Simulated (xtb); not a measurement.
xtb input (GFN2-xTB):

```bash
xtb mol.xyz --gfn 2 --sp --chrg 2 --uhf 0
```
mol.xyz:
```
2

K     -0.00000000    -0.00000000    -2.51529452
K      0.00000000     0.00000000     2.51529452
```

From its output:

```
   1      0.4747279  0.474728E+00  0.222E-15    0.00       0.0  T
   2      0.4747279  0.000000E+00  0.222E-15    0.00  100000.0  T
########################################################################
[ERROR] Program stopped due to fatal error
-5- Single point calculation terminated
-4- xtb_calculator_singlepoint: Electronic structure method terminated
-3- scf: Self consistent charge iterator terminated
-2- scc_core: Diagonalization of Hamiltonian failed
-1- mctc_lapack_sygvd: Failed to solve eigenvalue problem
########################################################################
```

The run crashed. GFN2-xTB treats only one valence electron per K atom, so at charge 2 the calculation has no electrons left (its setup lists 0 electrons).

This state (charge 2, singlet) is run at the B3LYP-D3(BJ)/def2-TZVP relaxed geometry of the species with charge 1 and multiplicity 2.
